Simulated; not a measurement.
Reactions of C2H6BF (`CBCF`).

Isolated molecules relaxed with PBE0-D4/def2-TZVP; ΔE leaves out vibrations. CBS: MP2 limit from def2 TZ/QZ plus the TZ coupled-cluster correction, frozen cores. This one scheme is used for every species. DFT in def2-TZVPP. def2 core potentials past Kr. For Br, I, In outer-core shells are correlated without core-valence functions, which leaves a few kJ/mol of doubt a bond. Scalar relativity is left out up to krypton. Each species was taken in one conformer, which may not be the lowest.

| reaction | PBE-D4 (kJ/mol) | r2SCAN-D4 (kJ/mol) | HF/CBS(def2) (kJ/mol) | CCSD(T)/CBS(def2) (kJ/mol) |
| --- | --- | --- | --- | --- |
| `CBCF` + `[OH][InH][F]` → `[OH][In]([F])[CH2]F` + `BC` | 43 | 47 | 51 | 42 |
| `CBCF` + H–F → `CBF` + fluoromethane | -142 | -150 | -169 | -145 |
| `CBCF` + HI → `CBI` + fluoromethane | -74 | -74 | -73 | -80 |
| `CBCF` + NH₃ → `CBCN` + H–F | -6 | -2 | 5 | -14 |
| `CBCF` + `BrCI` → `FCC(Br)I` + `BC` | 37 | 35 | 38 | 28 |
| `CBCF` + PH₃ → `CBP` + fluoromethane | -28 | -26 | -18 | -26 |
| `CBCF` + `CCS` → `CBSCC` + fluoromethane | -101 | -100 | -87 | -100 |
| `CBCF` + `N[SiH]1C=N1` → `CB[Si]1(N)C=N1` + fluoromethane | -7 | 2 | 30 | 10 |

Largest T1 diagnostic: 0.018, for `CB[Si]1(N)C=N1`.

Wall times of runs on species here: PBE0-D4/def2-TZVP vibrational analysis (15 runs), 1.2 s to 3.1 min each. They ran on 2 to 4 threads of various AMD EPYC, Arm Neoverse and Intel Xeon processors (where recorded), plus one NVIDIA H100 GPU for one of the runs. Some shared hosts and GPUs; development build.
